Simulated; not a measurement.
Cf3+, configuration [Rn] 5f9 (the NIST ground configuration). Method: Dirac Kohn-Sham, PBE, spin-unpolarised, spherical densities, finite nucleus; open shells are shared between the two j in proportion to 2j + 1; Fermi nuclear charge, rms radius 5.84 fm (estimated from 0.836 A^(1/3) + 0.57 fm); computed with a radial shooting solver on a logarithmic mesh with Libxc functionals.

Radial electron density D(r) = 4 pi r^2 rho(r):

r (bohr)  D(r) (e/bohr)
0.002432          85.93
0.003322          111.8
0.004538          136.6
0.0062            153.9
0.00847           157.5
0.01157           147.6
0.01568           137.5
0.02142           146.7
0.02927           177.2
0.03999           192.3
0.05463           168.5
0.07463           159.9
0.102             188.6
0.1393            161.3
0.1903            121.6
0.26              141.0
0.3552            99.08
0.4852            52.00
0.6629            45.89
0.9056            29.65
1.237             16.79
1.69              8.177
2.309             2.221
3.154            0.2702
4.309           0.01174
5.887         0.0001387

D(r) has 4 maxima, at r = 0.00782, 0.0384, 0.108, 0.262 bohr, and minima at 0.0165, 0.0673, 0.189 bohr, inside which lie 2.10, 10.78, 30.18 electrons.

Timing: the calculation behind this took 0.3 s on one thread (processor not recorded).
